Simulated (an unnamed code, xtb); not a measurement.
One start, two levels: H6O2Si3, drawn as O1[SiH2]O[SiH2][SiH2]1.

```xyz
11

Si     0.2273     0.9367    -1.0391
Si    -1.4024     0.1081     0.1748
O     -0.5379    -0.5906     1.4772
Si     1.0608    -0.8290     0.8582
O      1.6001     0.4965    -0.1153
H      0.2739     0.2946    -2.3610
H      0.1228     2.4001    -1.1331
H     -2.1330    -0.9293    -0.5682
H     -2.2896     1.1735     0.6638
H      1.9874    -0.9981     1.9868
H      1.0904    -2.0625     0.0561
```
Charge 0, spin multiplicity 1.

With GFN2-xTB as run in xtb 6.7.1 the first stationary point (minimum) lies 27.6 kcal/mol below the start; the intended bonds are there; point group C2v.

Question: What does PBE0-D3(BJ)/def2-TZVP, restricted (unnamed code) give from the same start?

Answer: The same connectivity: the first stationary point (minimum) lies 17.7 kcal/mol below the start; the intended bonds are there; point group C2v.
Distances (Å): Si1–Si2 2.360, Si1–O5 1.665, Si1–H6 1.486, Si1–H7 1.486, Si2–O3 1.665, Si2–H8 1.486, Si2–H9 1.486, O3–Si4 1.647, Si4–O5 1.647, Si4–H10 1.480, Si4–H11 1.480; angles (°): Si2–Si1–O5 94.7, Si2–Si1–H6 116.5, Si2–Si1–H7 116.5, O5–Si1–H6 109.9, O5–Si1–H7 109.9, H6–Si1–H7 108.4, Si1–Si2–O3 94.7, Si1–Si2–H8 116.5, Si1–Si2–H9 116.5, O3–Si2–H8 109.9, O3–Si2–H9 109.9, H8–Si2–H9 108.4, Si2–O3–Si4 122.3, O3–Si4–O5 106.1 (the first ones only).  Bonds are judged by distance (1.2 times the sum of covalent radii, 1.32 for bridging hydrogen, 1.5 where pieces are held stiffly; atoms across a flat four-ring of two O, N, S or halogen bridges, and doubly bridged s-block atoms, are not joined).
